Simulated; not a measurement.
Results of a calculation; reference values are marked as such.
All-electron atom: Fm+ in [Rn] 5f11 6d1 7s1 (not the ground configuration).

Code: a radial shooting solver on a logarithmic mesh with Libxc functionals. Model: Dirac Kohn-Sham, PBE, spin-unpolarised, spherical densities, finite nucleus; open shells fill j = l - 1/2 first; Fermi nuclear charge, rms radius 5.89 fm (estimated from 0.836 A^(1/3) + 0.57 fm).

Energy parts (Ry):
total: -69761.5353
kinetic: 89782.3994
electron-nucleus: -184059.2580
Hartree: 25636.2026
exchange-correlation: -1120.8792

Orbitals (lengths in bohr, moments of r in powers of bohr; r(max) is where P^2 peaks; r(90%) holds 90 % of the orbital's charge):
1s1/2: occ. 2; eigenvalue (Ry) -10447.71; r(max) 0.006922; <r^2> 0.0002052; r(90%) 0.0225; <1/r> 143.4
2s1/2: occ. 2; eigenvalue (Ry) -2016.604; r(max) 0.04254; <r^2> 0.002977; r(90%) 0.0789; <1/r> 37.02
2p1/2: occ. 2; eigenvalue (Ry) -1953.396; r(max) 0.02952; <r^2> 0.002004; r(90%) 0.0677; <1/r> 37.10
2p3/2: occ. 4; eigenvalue (Ry) -1523.716; r(max) 0.03955; <r^2> 0.003160; r(90%) 0.0828; <1/r> 25.12
3s1/2: occ. 2; eigenvalue (Ry) -522.7777; r(max) 0.1207; <r^2> 0.01934; r(90%) 0.192; <1/r> 13.32
3p1/2: occ. 2; eigenvalue (Ry) -493.1551; r(max) 0.1110; <r^2> 0.01719; r(90%) 0.184; <1/r> 13.26
3p3/2: occ. 4; eigenvalue (Ry) -392.0112; r(max) 0.1307; <r^2> 0.02321; r(90%) 0.212; <1/r> 10.07
3d3/2: occ. 4; eigenvalue (Ry) -345.3019; r(max) 0.09983; <r^2> 0.01722; r(90%) 0.188; <1/r> 9.977
3d5/2: occ. 6; eigenvalue (Ry) -325.8666; r(max) 0.1049; <r^2> 0.01880; r(90%) 0.196; <1/r> 9.396
4s1/2: occ. 2; eigenvalue (Ry) -139.9430; r(max) 0.2676; <r^2> 0.08818; r(90%) 0.400; <1/r> 5.717
4p1/2: occ. 2; eigenvalue (Ry) -126.0995; r(max) 0.2626; <r^2> 0.08689; r(90%) 0.400; <1/r> 5.614
4p3/2: occ. 4; eigenvalue (Ry) -98.64290; r(max) 0.2998; <r^2> 0.1125; r(90%) 0.454; <1/r> 4.524
4d3/2: occ. 4; eigenvalue (Ry) -76.76102; r(max) 0.2864; <r^2> 0.1095; r(90%) 0.456; <1/r> 4.352
4d5/2: occ. 6; eigenvalue (Ry) -71.88578; r(max) 0.2967; <r^2> 0.1173; r(90%) 0.471; <1/r> 4.147
4f5/2: occ. 6; eigenvalue (Ry) -43.05348; r(max) 0.2476; <r^2> 0.1061; r(90%) 0.464; <1/r> 3.909
4f7/2: occ. 8; eigenvalue (Ry) -41.69939; r(max) 0.2520; <r^2> 0.1097; r(90%) 0.471; <1/r> 3.832
5s1/2: occ. 2; eigenvalue (Ry) -32.73799; r(max) 0.5444; <r^2> 0.3603; r(90%) 0.800; <1/r> 2.595
5p1/2: occ. 2; eigenvalue (Ry) -27.00509; r(max) 0.5551; <r^2> 0.3835; r(90%) 0.830; <1/r> 2.485
5p3/2: occ. 4; eigenvalue (Ry) -19.89341; r(max) 0.6291; <r^2> 0.4971; r(90%) 0.945; <1/r> 2.068
5d3/2: occ. 4; eigenvalue (Ry) -11.48740; r(max) 0.6656; <r^2> 0.6001; r(90%) 1.05; <1/r> 1.850
5d5/2: occ. 6; eigenvalue (Ry) -10.43302; r(max) 0.6886; <r^2> 0.6466; r(90%) 1.10; <1/r> 1.768
5f5/2: occ. 6; eigenvalue (Ry) -1.24843; r(max) 0.8131; <r^2> 1.379; r(90%) 1.69; <1/r> 1.258
5f7/2: occ. 5; eigenvalue (Ry) -1.09721; r(max) 0.8301; <r^2> 1.486; r(90%) 1.76; <1/r> 1.219
6s1/2: occ. 2; eigenvalue (Ry) -5.14243; r(max) 1.139; <r^2> 1.736; r(90%) 1.77; <1/r> 1.084
6p1/2: occ. 2; eigenvalue (Ry) -3.41646; r(max) 1.230; <r^2> 2.154; r(90%) 2.00; <1/r> 0.9645
6p3/2: occ. 4; eigenvalue (Ry) -2.29322; r(max) 1.444; <r^2> 3.092; r(90%) 2.41; <1/r> 0.7806
6d3/2: occ. 1; eigenvalue (Ry) -0.58399; r(max) 2.022; <r^2> 8.487; r(90%) 4.20; <1/r> 0.4812
6d5/2: occ. 0; eigenvalue (Ry) -0.52781; r(max) 2.162; <r^2> 9.775; r(90%) 4.52; <1/r> 0.4466
7s1/2: occ. 1; eigenvalue (Ry) -0.76171; r(max) 2.937; <r^2> 12.80; r(90%) 4.90; <1/r> 0.3716

The highest occupied level is 6d3/2 at -7.946 eV. The density falls to 0.001 e/bohr^3 at r = 4.51 bohr. The electron density at the nucleus is 1.218e+07 e/bohr^3.

Cost: the calculation behind this took 0.24 s (wall time) on one thread (processor not recorded).
